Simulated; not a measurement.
Someone proposes this structure and relaxes it. Sn2(CH3)2, start arrangement: two intended bridges, planar ring.

```xyz
10

Sn     0.0000     0.0000    -1.6125
Sn     0.0000     0.0000     1.6125
C      1.6708     0.0000     0.0000
H      2.0346     0.0000     1.0275
H      2.0346    -0.8898    -0.5137
H      2.0346     0.8898    -0.5137
C     -1.6708     0.0000     0.0000
H     -2.0346     0.0000    -1.0275
H     -2.0346    -0.8898     0.5137
H     -2.0346     0.8898     0.5137
```
Charge 0, spin multiplicity 1.

Level of theory: B3LYP (VWN5)-D3(BJ)/def2-TZVP with def2 ECPs, restricted.

After 10 energy evaluations the energy has fallen by 37.8 kcal/mol and the network of the start is kept, and the Sn2C2 ring is still planar at the end, with 11 bonds in the molecule (2 C with 5 neighbours, 2 Sn with 3 neighbours). The end point (C2h): first-order saddle, 190i cm⁻¹. The lowest imaginary mode moves mainly H6, H5, H10, H9, C3. The symmetry of the start probably held the run here.
Displaced along the imaginary mode, the structure relaxes by a further 25.9 kcal/mol and now the atoms rearrange to a network that is three-dimensional, 9 bonds (2 C with 4 neighbours, 2 Sn with 2 neighbours). No longer counted as bonds: Sn1–C7 (2.53 → 2.90 Å), Sn2–C3 (2.53 → 2.90 Å). The end point (C2): minimum.

Final geometry:
```xyz
10

Sn     0.2780     1.2563    -1.3649
Sn    -0.2780     1.2563     1.3649
C      1.6216    -0.2376    -0.2388
H      1.5885    -0.3847     0.8539
H      1.4138    -1.2084    -0.6871
H      2.6390     0.0731    -0.4821
C     -1.6216    -0.2376     0.2388
H     -1.5885    -0.3847    -0.8539
H     -1.4138    -1.2084     0.6871
H     -2.6390     0.0731     0.4821
```

Spin–orbit coupling is left out, which matters for heavy atoms. Bonds are judged by distance (1.2 times the sum of covalent radii, 1.32 for bridging hydrogen, 1.5 where pieces are held stiffly; atoms across a flat four-ring of two O, N, S or halogen bridges, and doubly bridged s-block atoms, are not joined).
